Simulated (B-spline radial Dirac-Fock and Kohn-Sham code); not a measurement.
**Magnetic form factor of the 5d shell of No³⁰⁺**

System: nobelium as No³⁰⁺, [Xe] 4f14 5d4.

Model: Dirac-Fock densities. Program: a radial atomic solver. ⟨j_K⟩ is the integral of the 5d radial density with the spherical Bessel function j_K(4πsr), s = sin θ/λ.

```
s (Å⁻¹)     ⟨j0⟩    ⟨j2⟩    ⟨j4⟩
      0   1.0000  0.0000  0.0000
   0.04   0.9948  0.0021  0.0000
   0.05   0.9919  0.0032  0.0000
   0.06   0.9884  0.0046  0.0000
   0.08   0.9794  0.0082  0.0000
    0.1   0.9680  0.0127  0.0001
   0.13   0.9464  0.0212  0.0002
   0.16   0.9198  0.0316  0.0003
    0.2   0.8771  0.0480  0.0008
   0.25   0.8136  0.0718  0.0020
   0.31   0.7258  0.1035  0.0044
   0.39   0.5966  0.1470  0.0102
   0.49   0.4307  0.1956  0.0221
   0.61   0.2499  0.2342  0.0435
   0.76   0.0829  0.2418  0.0770
   0.96  -0.0205  0.1899  0.1180
    1.2  -0.0164  0.0905  0.1357
    1.5   0.0400  0.0052  0.1023
```

Radial moments of the shell: ⟨r²⟩ = 0.4399, ⟨r⁴⟩ = 0.2682, ⟨r⁶⟩ = 0.2073 in powers of bohr.

Values without a named source are computed, but for edge energies of neutral atoms, which are taken from tables.
